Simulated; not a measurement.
Series SiX4: PBE0-D4/def2-SVP single points on relaxed structures, gas phase. Binding counts from free atoms in the multiplicity of their measured ground term, without zero-point energy. The structures are stationary points that may keep the symmetry of their start.

**Question.** Estimate the order by gap (eV), lowest first.
A. Si(NH2)4 (SiN4H8) (singlet)
B. Si(SiH3)4 (Si5H12) (singlet)
C. SiH4 (singlet)
D. SiCl4 (singlet)
E. Si(NCO)4 (SiC4N4O4) (singlet)
F. SiF4 (singlet)
G. Si(vinyl)4 (C8H12Si) (singlet)
H. Si(OH)4 (SiO4H4) (singlet)

**Answer.** G (6.75), B (7.89), A (8.03), E (8.61), D (8.74), H (9.73), C (11.35), F (12.72).

In full:

```
             species  atoms    state            geometry  HOMO (eV)  LUMO (eV)  gap (eV)  binding per atom (eV)  point group (within 0.1 Å)
               SiCl4      5  singlet     PBE-D4/def2-SVP      -9.47      -0.74      8.74                   3.30                          Td
                SiF4      5  singlet     PBE-D4/def2-SVP     -12.53       0.20     12.72                   4.66                          Td
                SiH4      5  singlet   PBE0-D4/def2-TZVP      -9.85       1.50     11.35                   2.73                          Td
    Si(OH)4 (SiO4H4)      9  singlet     PBE-D4/def2-SVP      -8.84       0.90      9.73                   4.15                           –
   Si(NH2)4 (SiN4H8)     13  singlet  r2SCAN-D4/def2-SVP      -6.38       1.64      8.03                   3.65                         D2d
 Si(NCO)4 (SiC4N4O4)     13  singlet  r2SCAN-D4/def2-SVP      -9.00      -0.39      8.61                   5.82                           –
  Si(SiH3)4 (Si5H12)     17  singlet     PBE-D4/def2-SVP      -8.07      -0.18      7.89                   2.95                           –
Si(vinyl)4 (C8H12Si)     21  singlet  r2SCAN-D4/def2-SVP      -7.52      -0.76      6.75                   4.45                           –
```

The gap (eV) runs from 6.75 (Si(vinyl)4) to 12.72 (SiF4).

Cost: 24 of the runs behind this (inputs of 5 to 21 atoms) took 0.2 to 43 s of wall time each (median 4.1 s), on 2 to 4 threads of various AMD EPYC, Arm Neoverse and Intel Xeon processors, plus one NVIDIA H100 GPU for 5 of the runs. Of these: PBE0-D4/def2-TZVP relaxation (5 atoms), 0.95 s on 4 threads; r2SCAN-D4/def2-SVP relaxation (3 runs, 13 to 21 atoms), 21 to 43 s each on 2 to 4 threads, plus one NVIDIA H100 GPU for 2 of the runs. The times give a sense of scale, and aren't a controlled comparison. The hosts and some GPUs were shared with other jobs. The program was a development build.
